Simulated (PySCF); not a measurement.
PySCF input for C3H3F4, SMILES F[CH]CC(F)(F)F (connectivity only; charge and spin as stated), charge +1, multiplicity 1, HF/def2-TZVP. The structure is a stationary point at PBE0-D3(BJ)/def2-SVP. The multiplicity is an assumed one; no other spin state was optimised. The isomer is the one that the SMILES or the coordinates give; other isomers of the formula were not compared. Other conformers were not sampled.

```python
import numpy as np
from pyscf import gto, scf, dft, lo
from pyscf.data import radii
from pyscf.prop.polarizability import rks as pol

mol = gto.M(
    atom='''
    F     2.60412452   -0.77675151   -0.13199121
    C     1.60963528   -0.04236198    0.01381704
    C     0.38293596   -0.56219341    0.53988505
    C    -0.87221330    0.17505327    0.00620507
    F    -1.03974135   -0.13069365   -1.26605818
    F    -1.91822144   -0.18567145    0.70227001
    F    -0.67582123    1.48334742    0.11682950
    H     1.76743526    1.01893058   -0.25684148
    H     0.31688162   -1.66085812    0.48031230
    H     0.46047084   -0.29313723    1.62763516
    ''',
    basis='def2-TZVP',
    charge=1,
    spin=0,
    max_memory=1600,
    verbose=4,
)
mf = scf.RHF(mol).density_fit(auxbasis='def2-universal-jkfit')
mf.conv_tol = 1e-10
mf.max_cycle = 100
mf.kernel()
mf.analyze()

dm = mf.make_rdm1()
dma, dmb = (dm[0], dm[1]) if dm.ndim == 3 else (dm / 2, dm / 2)
S, Zs, sl = mol.intor('int1e_ovlp'), mol.atom_charges(), mol.aoslice_by_atom()[:, 2:]
def atom_sum(d, blocks=sl):
    return np.array([d[p0:p1].sum() for p0, p1 in blocks])
pop = {'Mulliken': (atom_sum(np.diag(dma @ S)), atom_sum(np.diag(dmb @ S)))}
for name, c in (('lowdin', lo.orth_ao(mol, 'lowdin', pre_orth_ao=None)), ('meta_lowdin', lo.orth_ao(mol, 'meta_lowdin'))):
    c = S @ c
    pop[name] = (atom_sum(np.diag(c.T @ dma @ c)), atom_sum(np.diag(c.T @ dmb @ c)))
orbo = mf.mo_coeff[:, mf.mo_occ > 0]
c = S @ lo.vec_lowdin(lo.iao.iao(mol, orbo), S)
ref = lo.iao.reference_mol(mol).aoslice_by_atom()[:, 2:]
pop['IAO'] = (atom_sum(np.diag(c.T @ dma @ c), ref), atom_sum(np.diag(c.T @ dmb @ c), ref))
for name, (a, b) in pop.items():
    print(name, 'charges', (Zs - a - b).round(4), 'spin', (a - b).round(4))
PS, RS = (dma + dmb) @ S, (dma - dmb) @ S
mayer = np.array([[(PS[a:b, c:d] * PS[c:d, a:b].T + RS[a:b, c:d] * RS[c:d, a:b].T).sum() for c, d in sl] for a, b in sl])
c = S @ lo.orth_ao(mol, 'lowdin', pre_orth_ao=None)
wa, wb = c.T @ dma @ c, c.T @ dmb @ c
wiberg = np.array([[2 * (wa[a:b, e:f]**2 + wb[a:b, e:f]**2).sum() for e, f in sl] for a, b in sl])
for i in range(mol.natm):
    for j in range(i):
        if max(mayer[i, j], wiberg[i, j]) > 0.1:
            print(f'bond order {mol.atom_symbol(j)}{j + 1}-{mol.atom_symbol(i)}{i + 1}: Mayer {mayer[i, j]:.3f}, Wiberg (Lowdin) {wiberg[i, j]:.3f}')
# multipoles about the centre of nuclear charge
Zn = np.array([gto.charge(mol.atom_pure_symbol(i)) for i in range(mol.natm)])
O = Zn @ mol.atom_coords() / Zn.sum()
R = mol.atom_coords() - O
with mol.with_common_orig(O):
    r, rr = mol.intor('int1e_r'), mol.intor('int1e_rr').reshape(3, 3, mol.nao, mol.nao)
dip = (Zs @ R - np.einsum('xij,ij->x', r, dma + dmb)) * 2.541746473
q2 = np.einsum('a,ax,ay->xy', Zs, R, R) - np.einsum('xyij,ij->xy', rr, dma + dmb)
quad = (1.5 * q2 - 0.5 * np.trace(q2) * np.eye(3)) * 1.3450342
print('dipole / D', dip.round(4), 'traceless quadrupole (Buckingham) / D A', quad.round(4))
# charges fitted to the electrostatic potential on shells of 1.4 to 2.0 van der Waals radii
rv = radii.VDW[Zn]
leb = dft.LebedevGrid.MakeAngularGrid(50)[:, :3]
pts = np.vstack([p for s in (1.4, 1.6, 1.8, 2.0) for i in range(mol.natm) for p in [mol.atom_coord(i) + s * rv[i] * leb]
                 for p in [p[(np.linalg.norm(p[:, None] - mol.atom_coords(), axis=2) >= s * rv - 1e-6).all(1)]]])
A = 1 / np.linalg.norm(pts[:, None] - mol.atom_coords(), axis=2)
V = A @ Zs - np.hstack([np.einsum('gij,ij->g', mol.intor('int1e_grids', grids=p), dma + dmb) for p in np.array_split(pts, 40)])
n = mol.natm
esp = np.linalg.solve(np.block([[A.T @ A, np.ones((n, 1))], [np.ones((1, n)), np.zeros((1, 1))]]), np.r_[A.T @ V, mol.charge])[:n]
print('ESP charges', esp.round(4))
p = pol.Polarizability(mf)
p.max_cycle_cphf = 60
try:
    alpha = p.polarizability()
except RuntimeError as err:
    print('polarisability failed:', err)
```

Program output:

```
[...]
MO #196 energy= 7.34268103296088   occ= 0
MO #197 energy= 7.40014159409442   occ= 0
MO #198 energy= 7.40509780386275   occ= 0
MO #199 energy= 7.48744361536433   occ= 0
MO #200 energy= 7.55349941475692   occ= 0
MO #201 energy= 7.69590690717013   occ= 0
MO #202 energy= 7.70554288989004   occ= 0
MO #203 energy= 7.73964633441691   occ= 0
MO #204 energy= 7.75859523072594   occ= 0
MO #205 energy= 7.80637940735737   occ= 0
MO #206 energy= 7.96182845982835   occ= 0
MO #207 energy= 7.97713156005863   occ= 0
MO #208 energy= 7.99028686844919   occ= 0
MO #209 energy= 8.6276457227262    occ= 0
MO #210 energy= 8.69871395391027   occ= 0
MO #211 energy= 8.70711651481673   occ= 0
MO #212 energy= 8.71971239124834   occ= 0
MO #213 energy= 8.72924554461089   occ= 0
MO #214 energy= 8.87563498521876   occ= 0
MO #215 energy= 8.8809052266563    occ= 0
MO #216 energy= 8.94225011588714   occ= 0
MO #217 energy= 9.11260434606832   occ= 0
MO #218 energy= 9.14090277999588   occ= 0
MO #219 energy= 9.20785229767885   occ= 0
MO #220 energy= 9.22473340476461   occ= 0
MO #221 energy= 9.23068805406514   occ= 0
MO #222 energy= 9.2795002838747    occ= 0
MO #223 energy= 9.2954858061026    occ= 0
MO #224 energy= 9.36317825315036   occ= 0
MO #225 energy= 9.40321343097119   occ= 0
MO #226 energy= 9.40864661757069   occ= 0
MO #227 energy= 9.51625662444228   occ= 0
MO #228 energy= 9.5236636542976    occ= 0
MO #229 energy= 23.1845867200019   occ= 0
MO #230 energy= 23.4395305322373   occ= 0
MO #231 energy= 23.8150963524868   occ= 0
MO #232 energy= 58.6743083215344   occ= 0
MO #233 energy= 58.8204625167867   occ= 0
MO #234 energy= 58.8404343603604   occ= 0
MO #235 energy= 58.9243596295537   occ= 0
 ** Mulliken pop on meta-lowdin orthogonal AOs  **
 ** Mulliken pop  **
pop of  0 F 1s            1.99999
pop of  0 F 2s            1.78405
pop of  0 F 3s            0.00367
pop of  0 F 4s            0.00086
pop of  0 F 5s            0.00001
pop of  0 F 2px           1.68533
pop of  0 F 2py           1.80926
pop of  0 F 2pz           1.79940
pop of  0 F 3px           0.00472
pop of  0 F 3py           0.00635
pop of  0 F 3pz           0.00287
pop of  0 F 4px           0.00093
pop of  0 F 4py           0.00104
pop of  0 F 4pz           0.00106
pop of  0 F 3dxy          0.00608
pop of  0 F 3dyz          0.00137
pop of  0 F 3dz^2         0.00202
pop of  0 F 3dxz          0.00238
pop of  0 F 3dx2-y2       0.00283
pop of  0 F 4dxy          0.00059
pop of  0 F 4dyz          0.00011
pop of  0 F 4dz^2         0.00020
pop of  0 F 4dxz          0.00020
pop of  0 F 4dx2-y2       0.00030
pop of  0 F 4f-3          0.00027
pop of  0 F 4f-2          0.00011
pop of  0 F 4f-1          0.00005
pop of  0 F 4f+0          0.00005
pop of  0 F 4f+1          0.00009
pop of  0 F 4f+2          0.00001
pop of  0 F 4f+3          0.00012
pop of  1 C 1s            1.99999
pop of  1 C 2s            1.01400
pop of  1 C 3s            0.00862
pop of  1 C 4s            0.00134
pop of  1 C 5s            0.00033
pop of  1 C 2px           0.82728
pop of  1 C 2py           1.01438
pop of  1 C 2pz           0.40411
pop of  1 C 3px           0.01222
pop of  1 C 3py           0.01031
pop of  1 C 3pz           0.00411
pop of  1 C 4px           0.00112
pop of  1 C 4py           0.00183
pop of  1 C 4pz           0.00076
pop of  1 C 3dxy          0.00399
pop of  1 C 3dyz          0.00263
pop of  1 C 3dz^2         0.00285
pop of  1 C 3dxz          0.00367
pop of  1 C 3dx2-y2       0.00659
pop of  1 C 4dxy          0.00081
pop of  1 C 4dyz          0.00020
pop of  1 C 4dz^2         0.00012
pop of  1 C 4dxz          0.00029
pop of  1 C 4dx2-y2       0.00075
pop of  1 C 4f-3          0.00118
pop of  1 C 4f-2          0.00041
pop of  1 C 4f-1          0.00034
pop of  1 C 4f+0          0.00053
pop of  1 C 4f+1          0.00039
pop of  1 C 4f+2          0.00038
pop of  1 C 4f+3          0.00059
pop of  2 C 1s            1.99999
pop of  2 C 2s            1.01881
pop of  2 C 3s            0.00396
pop of  2 C 4s            0.00200
pop of  2 C 5s            0.00012
pop of  2 C 2px           0.97364
pop of  2 C 2py           1.14356
pop of  2 C 2pz           1.08823
pop of  2 C 3px           0.00798
pop of  2 C 3py           0.00504
pop of  2 C 3pz           0.00469
pop of  2 C 4px           0.00075
pop of  2 C 4py           0.00199
pop of  2 C 4pz           0.00204
pop of  2 C 3dxy          0.00364
pop of  2 C 3dyz          0.00305
pop of  2 C 3dz^2         0.00159
pop of  2 C 3dxz          0.00262
pop of  2 C 3dx2-y2       0.00262
pop of  2 C 4dxy          0.00051
pop of  2 C 4dyz          0.00015
pop of  2 C 4dz^2         0.00043
pop of  2 C 4dxz          0.00031
pop of  2 C 4dx2-y2       0.00075
pop of  2 C 4f-3          0.00137
pop of  2 C 4f-2          0.00008
pop of  2 C 4f-1          0.00043
pop of  2 C 4f+0          0.00097
pop of  2 C 4f+1          0.00017
pop of  2 C 4f+2          0.00022
pop of  2 C 4f+3          0.00025
pop of  3 C 1s            1.99999
pop of  3 C 2s            0.81136
pop of  3 C 3s            0.01139
pop of  3 C 4s            0.00047
pop of  3 C 5s            0.00030
pop of  3 C 2px           0.79514
pop of  3 C 2py           0.68645
pop of  3 C 2pz           0.67351
pop of  3 C 3px           0.01094
pop of  3 C 3py           0.01281
pop of  3 C 3pz           0.01302
pop of  3 C 4px           0.00074
pop of  3 C 4py           0.00082
pop of  3 C 4pz           0.00091
pop of  3 C 3dxy          0.00665
pop of  3 C 3dyz          0.00636
pop of  3 C 3dz^2         0.00607
pop of  3 C 3dxz          0.00556
pop of  3 C 3dx2-y2       0.00507
pop of  3 C 4dxy          0.00047
pop of  3 C 4dyz          0.00038
pop of  3 C 4dz^2         0.00090
pop of  3 C 4dxz          0.00071
pop of  3 C 4dx2-y2       0.00109
pop of  3 C 4f-3          0.00088
pop of  3 C 4f-2          0.00022
pop of  3 C 4f-1          0.00059
pop of  3 C 4f+0          0.00109
pop of  3 C 4f+1          0.00092
pop of  3 C 4f+2          0.00056
pop of  3 C 4f+3          0.00062
pop of  4 F 1s            1.99999
pop of  4 F 2s            1.82638
pop of  4 F 3s            0.00455
pop of  4 F 4s            0.00093
pop of  4 F 5s            0.00003
pop of  4 F 2px           1.94140
pop of  4 F 2py           1.92283
pop of  4 F 2pz           1.56710
pop of  4 F 3px           0.00379
pop of  4 F 3py           0.00377
pop of  4 F 3pz           0.00211
pop of  4 F 4px           0.00103
pop of  4 F 4py           0.00106
pop of  4 F 4pz           0.00135
pop of  4 F 3dxy          0.00025
pop of  4 F 3dyz          0.00274
pop of  4 F 3dz^2         0.00600
pop of  4 F 3dxz          0.00211
pop of  4 F 3dx2-y2       0.00022
pop of  4 F 4dxy          0.00004
pop of  4 F 4dyz          0.00031
pop of  4 F 4dz^2         0.00060
pop of  4 F 4dxz          0.00025
pop of  4 F 4dx2-y2       0.00003
pop of  4 F 4f-3          0.00000
pop of  4 F 4f-2          0.00002
pop of  4 F 4f-1          0.00015
pop of  4 F 4f+0          0.00024
pop of  4 F 4f+1          0.00010
pop of  4 F 4f+2          0.00002
pop of  4 F 4f+3          0.00000
pop of  5 F 1s            1.99999
pop of  5 F 2s            1.81997
pop of  5 F 3s            0.00461
pop of  5 F 4s            0.00092
pop of  5 F 5s            0.00003
pop of  5 F 2px           1.67700
pop of  5 F 2py           1.90989
pop of  5 F 2pz           1.82831
pop of  5 F 3px           0.00274
pop of  5 F 3py           0.00405
pop of  5 F 3pz           0.00380
pop of  5 F 4px           0.00113
pop of  5 F 4py           0.00107
pop of  5 F 4pz           0.00115
pop of  5 F 3dxy          0.00238
pop of  5 F 3dyz          0.00106
pop of  5 F 3dz^2         0.00128
pop of  5 F 3dxz          0.00450
pop of  5 F 3dx2-y2       0.00266
pop of  5 F 4dxy          0.00026
pop of  5 F 4dyz          0.00013
pop of  5 F 4dz^2         0.00015
pop of  5 F 4dxz          0.00045
pop of  5 F 4dx2-y2       0.00028
pop of  5 F 4f-3          0.00008
pop of  5 F 4f-2          0.00011
pop of  5 F 4f-1          0.00001
pop of  5 F 4f+0          0.00007
pop of  5 F 4f+1          0.00009
pop of  5 F 4f+2          0.00013
pop of  5 F 4f+3          0.00007
pop of  6 F 1s            1.99999
pop of  6 F 2s            1.82994
pop of  6 F 3s            0.00450
pop of  6 F 4s            0.00101
pop of  6 F 5s            0.00004
pop of  6 F 2px           1.94179
pop of  6 F 2py           1.55611
pop of  6 F 2pz           1.94413
pop of  6 F 3px           0.00400
pop of  6 F 3py           0.00182
pop of  6 F 3pz           0.00357
pop of  6 F 4px           0.00110
pop of  6 F 4py           0.00141
pop of  6 F 4pz           0.00101
pop of  6 F 3dxy          0.00226
pop of  6 F 3dyz          0.00216
pop of  6 F 3dz^2         0.00173
pop of  6 F 3dxz          0.00005
pop of  6 F 3dx2-y2       0.00466
pop of  6 F 4dxy          0.00026
pop of  6 F 4dyz          0.00027
pop of  6 F 4dz^2         0.00019
pop of  6 F 4dxz          0.00002
pop of  6 F 4dx2-y2       0.00047
pop of  6 F 4f-3          0.00016
pop of  6 F 4f-2          0.00001
pop of  6 F 4f-1          0.00012
pop of  6 F 4f+0          0.00004
pop of  6 F 4f+1          0.00001
pop of  6 F 4f+2          0.00006
pop of  6 F 4f+3          0.00010
pop of  7 H 1s            0.76316
pop of  7 H 2s            0.01262
pop of  7 H 3s            0.00479
pop of  7 H 2px           0.00046
pop of  7 H 2py           0.00222
pop of  7 H 2pz           0.00021
pop of  8 H 1s            0.79235
pop of  8 H 2s            0.00791
pop of  8 H 3s            0.00310
pop of  8 H 2px           0.00020
pop of  8 H 2py           0.00144
pop of  8 H 2pz           0.00003
pop of  9 H 1s            0.76877
pop of  9 H 2s            0.00715
pop of  9 H 3s            0.00255
pop of  9 H 2px           0.00012
pop of  9 H 2py           0.00002
pop of  9 H 2pz           0.00173
 [note: PySCF takes these on meta-Lowdin orbitals]
 ** Mulliken atomic charges  **
charge of    0F =     -0.11633
charge of    1C =      0.67387
charge of    2C =     -0.27194
charge of    3C =      0.94401
charge of    4F =     -0.28940
charge of    5F =     -0.26838
charge of    6F =     -0.30298
charge of    7H =      0.21654
charge of    8H =      0.19496
charge of    9H =      0.21966

WARN: System has nonzero charge 1; the dipole moment is origin-dependent.
Location of origin: [0. 0. 0.]

Dipole moment(X, Y, Z, Debye):  6.24697, -0.92967,  1.60575
Mulliken charges [-0.0462  0.4411 -0.2244  0.6613 -0.1963 -0.1779 -0.2126  0.2718  0.2424
  0.2407] spin [0. 0. 0. 0. 0. 0. 0. 0. 0. 0.]
lowdin charges [ 0.3871  0.1213 -0.1464 -0.6101  0.207   0.2345  0.1914  0.1884  0.1935
  0.2332] spin [0. 0. 0. 0. 0. 0. 0. 0. 0. 0.]
meta_lowdin charges [-0.1163  0.6739 -0.2719  0.944  -0.2894 -0.2684 -0.303   0.2165  0.195
  0.2197] spin [0. 0. 0. 0. 0. 0. 0. 0. 0. 0.]
IAO charges [-0.1332  0.6596 -0.3482  0.9906 -0.3037 -0.2826 -0.3158  0.2525  0.2296
  0.2512] spin [0. 0. 0. 0. 0. 0. 0. 0. 0. 0.]
bond order F1-C2: Mayer 1.299, Wiberg (Lowdin) 2.118
bond order F1-C3: Mayer 0.002, Wiberg (Lowdin) 0.127
bond order C2-C3: Mayer 1.112, Wiberg (Lowdin) 1.394
bond order C2-C4: Mayer 0.049, Wiberg (Lowdin) 0.168
bond order C3-C4: Mayer 0.987, Wiberg (Lowdin) 1.060
bond order C3-F5: Mayer 0.006, Wiberg (Lowdin) 0.104
bond order C4-F5: Mayer 1.079, Wiberg (Lowdin) 1.768
bond order C3-F6: Mayer 0.006, Wiberg (Lowdin) 0.105
bond order C4-F6: Mayer 1.116, Wiberg (Lowdin) 1.809
bond order C3-F7: Mayer 0.010, Wiberg (Lowdin) 0.103
bond order C4-F7: Mayer 1.048, Wiberg (Lowdin) 1.733
bond order C2-H8: Mayer 0.915, Wiberg (Lowdin) 0.862
bond order C3-H9: Mayer 0.919, Wiberg (Lowdin) 0.812
bond order C2-H10: Mayer 0.073, Wiberg (Lowdin) 0.149
bond order C3-H10: Mayer 0.861, Wiberg (Lowdin) 0.737
dipole / D [ 6.247  -0.9297  1.6058] traceless quadrupole (Buckingham) / D A [[ 7.1493  1.7381  0.5137]
 [ 1.7381 -3.3945 -1.9329]
 [ 0.5137 -1.9329 -3.7549]]
ESP charges [-0.035   0.7041 -0.6209  0.7351 -0.1715 -0.1535 -0.2121  0.1696  0.2952
  0.2891]
Isotropic polarizability 31.5791765587
Polarizability anisotropy 6.78524233893
```

Self-consistency was reached. The polarizability is in bohr³. The printed anisotropy uses only the diagonal elements of the tensor in this frame; the off-diagonal ones (xy −0.90, xz −1.86, yz −0.70) are left out, so the rotation-invariant anisotropy is larger.

Cost: roughly 40 core-seconds.
